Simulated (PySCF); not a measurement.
Gas-phase reaction: GeH₂Cl₂ + 4 C₅H₆ (cyclopentadiene) = GeH₂ + 6 C₃H₄ (allene) + 2 CCl

Energies from PySCF, thermal terms from the rigid-rotor harmonic-oscillator model, ideal gas at 1 bar. † marks an energy on the PBE0/def2-TZVP geometry and frequencies. Open shells (unrestricted): CCl (multiplicity 2, electronic degeneracy 4); the rest are closed-shell singlets. Spin-orbit splitting is ignored; it lowers the true energy and changes the entropy of CCl. B3LYP is the form with VWN-RPA correlation. Ge: all electrons, no relativistic terms. GeH₂: computed as isolated molecules; such fragments, hydroxides, amides, oligomers or adducts are transient or little studied in the gas. The harmonic model lacks anharmonicity and excited electronic states, which grow with temperature; levels with a mode under 35 cm⁻¹ are left out.

| level | ΔE electronic, kJ | ΔH°(298 K), kJ | ΔS°(298 K), J/K | ΔG°(1600 K), kJ |
|---|---|---|---|---|
| B3LYP/def2-TZVP† | 1810 | 1730 | 731 | 540 |
| HF/def2-TZVP† | 1735 | 1655 | 731 | 465 |
| PBE/def2-TZVP† | 1934 | 1854 | 731 | 664 |
| PBE0/def2-QZVP† | 2042 | 1962 | 731 | 772 |
| PBE0/def2-SVP† | 2151 | 2071 | 731 | 880 |
ΔH° is lowest at HF/def2-TZVP† and highest at PBE0/def2-SVP†. No reference value is set beside these.
